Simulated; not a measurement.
Exchange energies: the exact (Fock) value of the Kohn-Sham orbitals and density-functional approximations, as 100 (|E| - |E exact|)/|E exact|, negative where the magnitude is too small. Species: C2+ [He] 2s2; Rb+ [Kr]; K+ [Ar]. Method: non-relativistic Kohn-Sham, PBE, spin-polarised, spherical densities, point nucleus; computed with a radial shooting solver on a logarithmic mesh with Libxc functionals. Every spin shell is full or empty, so the densities are truly spherical. Functionals are evaluated on that one density, not self-consistently.

functional            C2+       Rb+        K+
exact (hartree)  -4.30517  -97.7161  -32.5514
LDA                -12.83     -5.48     -7.52
B88                 -0.15     +0.05     -0.04
PBE                 -0.95     -0.43     -0.57
PW86                +0.74     0.00     +0.38
WC                  -3.01     -0.97     -1.51
SOGGA               -5.41     -2.53     -3.39
B86b                -0.09     +0.05     +0.03
r2SCAN              -0.38     -0.02     +0.02
MS2                 +0.58     -0.45     +0.01

Timing: 3 timed runs behind this needed 0.13 to 0.26 s of wall time each, on one thread (processor not recorded).
